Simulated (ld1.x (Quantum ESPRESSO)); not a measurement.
## Pseudopotential generation for Cs: TM semilocal, LDA (PZ), scalar-relativistic.

The input file (ld1.x (Quantum ESPRESSO) 7.5):

```
&input
   title='Cs', zed=55., rel=1, dft='PZ', iswitch=3,
   config='[Xe] 5d0 6s1 6p0',
   nld=3, rlderiv=4.20, eminld=-4.0, emaxld=5.0, deld=0.02
 /
 &inputp
   pseudotype=1, tm=.true., lloc=0,
   nlcc=.false.,
   file_pseudopw='Cs.pp', file_wfcaegen='ae.wfc', file_wfcncgen='nc.wfc'
 /
3
5P  2  1   6.00   0.00  3.10  3.10  0.0
5D  3  2   0.00   0.00  3.85  3.85  0.0
5S  1  0   2.00   0.00  2.25  2.25  0.0
 &test
   configts(1)='5s2 5p6 5d0 6s1 6p0'
 /
```

Command:

```bash
ld1.x < Cs.in > Cs.out
```

Output (shortened: banner, matrices, multipoles, cross overlaps and the repeated all-electron block are left out):

```
[... start of the log left out ...]
     Message from routine run_pseudo:
     Warning: convergence not achieved
     Computing logarithmic derivative in   4.20568
     Computing the partial wave expansion
       no projector for channel:   0
     R is outside the sphere for l=    1 j= 0.00
     R is outside the sphere for l=    2 j= 0.00

     ---------------------- Testing the pseudopotential ----------------------

     Cs
     scalar relativistic calculation

     atomic number is 55.00   valence charge is  9.00
     dft =PZ   lsd =0 sic =0 latt =0  beta=0.20 tr2=1.0E-14
     mesh =1251 r(mesh) = 101.25750 xmin = -7.00 dx = 0.01250

     n l     nl             e AE (Ry)        e PS (Ry)    De AE-PS (Ry)
     1 0     5S   1( 2.00)       -1.97681       -0.00000       -1.97681  !
     2 1     5P   1( 6.00)       -1.00010       -0.00000       -1.00010  !
     3 2     5D   1( 0.00)       -0.03531       -0.02499       -0.01032  !
     2 0     6S   1( 1.00)       -0.16370       -0.00000       -0.16370  !
     3 1     6P   1( 0.00)       -0.05729       -0.02527       -0.03202  !

     eps = 2.1E-02  iter =201

     Etot =  -15561.668336 Ry,   -7780.834168 Ha, -211727.283857 eV
     Etotps =   -14.211305 Ry,      -7.105653 Ha,    -193.354661 eV

     Ekin =      17.596827 Ry,       8.798413 Ha,     239.417026 eV
     Encl =     -42.302527 Ry,     -21.151263 Ha,    -575.555200 eV
     Ehrt =      15.272016 Ry,       7.636008 Ha,     207.786356 eV
     Ecxc =      -3.500819 Ry,      -1.750410 Ha,     -47.631073 eV
     Epseu=      -1.276802 Ry,      -0.638401 Ha,     -17.371771 eV

     ---------------------- End of pseudopotential test ----------------------
```

The run took about 1.9 s on one core of a shared server CPU.
